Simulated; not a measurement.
All-electron atom: Mn3+ in [Ar] 3d4. Method: Dirac Kohn-Sham, B86b exchange with PBE correlation, spin-unpolarised, spherical densities, finite nucleus; open shells fill j = l - 1/2 first; Fermi nuclear charge, rms radius 3.7057 fm; computed with a radial shooting solver on a logarithmic mesh with Libxc functionals.

Normalised radial functions P(r) = r R(r) (large component), r in bohr:

```
   r/bohr * 2s1/2, o 2p3/2, + 3p3/2 (the largest magnitude, 1.98, reaches the edge; | marks zero, & curves that meet)
  0.00414                             &   *
 0.005263                             &    *
  0.00669                             &     *
 0.008505                             &      *
  0.01081                             +o      *
  0.01374                             +o        *
  0.01747                             |+o        *
  0.02221                             |+o         *
  0.02824                             |+  o        *
   0.0359                             | +  o       *
  0.04563                             |  +    o  *
  0.05801                             |   +   *  o
  0.07375                             |  * +        o
  0.09375                         *   |      +           o
   0.1192                 *           |       +              o
   0.1515         *                   |       +                 o
   0.1926   *                         |      +                   o
   0.2448  *                          |    +                   o
   0.3113     *                       +                    o
   0.3957            *          +     |              o
    0.503                  +*         |        o
   0.6395              +          *   |   o
   0.8129              +             *|o
    1.033                +            &
    1.314                    +        &
     1.67                        +    &
    2.123                           + &
    2.699                            +&
    3.431                             &
```

2s1/2: eigenvalue -780.92 eV, 1 radial node at r = 0.0821 bohr, <r> = 0.279 bohr, 90 % of the charge inside 0.433 bohr. 2p3/2: eigenvalue -663.66 eV, 0 radial nodes, <r> = 0.248 bohr, 90 % of the charge inside 0.406 bohr. 3p3/2: eigenvalue -89.839 eV, 1 radial node at r = 0.314 bohr, <r> = 0.892 bohr, 90 % of the charge inside 1.37 bohr.

The run behind this needed 0.08 s (wall time) on one thread of AMD EPYC 7R43. The host was shared, so the time is rough.
